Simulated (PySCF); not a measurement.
C$_{3}$H$_{6}$Cl, charge +1, singlet, geometry from GFN2-xTB (a state made from the parent by changing its charge). Base run: B3LYP/def2-SVP in PySCF.

Input for PySCF:
```python
from pyscf import gto, scf, dft

mol = gto.Mole()
mol.atom = '''
    C    -1.071758    0.225920   -1.229936
    C     0.054529    0.086966   -0.323989
    C     1.412490    0.314716   -0.785672
    Cl   -0.211583   -0.335076    1.249406
    H    -1.380084    1.280808   -1.237211
    H    -0.795852   -0.000967   -2.260317
    H    -1.947086   -0.341819   -0.918726
    H     1.809226   -0.634569   -1.172192
    H     2.091259    0.617041    0.010546
    H     1.447885    1.010173   -1.624420
'''
mol.basis = 'def2-svp'
mol.charge = 1
mol.spin = 0
mol.verbose = 4
mol.build()

mf = dft.RKS(mol)
mf.xc = 'b3lyp'
mf.kernel()
```

The base run was repeated with changes; each row names its change, and settings that it needs were set with it.

| change | ΔE vs base (mEh) | fitting functions |
|---|---|---|
| base | 0.000 | - |
| auxbasis = autoaux | 0.013 | 635 |
| auxbasis = even-tempered beta=1.6 | 0.005 | 1000 |
| only_dfj = on; auxbasis = def2-universal-jfit | -0.267 | 264 |
| auxbasis = def2-tzvp-ri | ___ | ___ |
| exchange = seminumerical (SGX) (with mf = sgx.sgx_fit(mf, auxbasis='def2-universal-jfit'); with mf.with_df.dfj = True) | -0.262 | 264 |
| auxbasis = cc-pvtz-jkfit | -0.080 | 538 |
| auxbasis = def2-universal-jkfit | -0.052 | 461 |
| auxbasis = even-tempered beta=3.0 | ___ | ___ |
| auxbasis = def2-universal-jfit | ___ | 264 |

**Question.** Fill in the missing entries.

**Answer.** 
- auxbasis = def2-tzvp-ri, ΔE vs base (mEh): -24.575
- auxbasis = def2-tzvp-ri, fitting functions: 431
- auxbasis = even-tempered beta=3.0, ΔE vs base (mEh): -1.166
- auxbasis = even-tempered beta=3.0, fitting functions: 458
- auxbasis = def2-universal-jfit, ΔE vs base (mEh): 408.6

A fitting set is made for a task (jfit for Coulomb, jkfit for Coulomb and exchange, ri for correlation) and for a family of orbital bases.
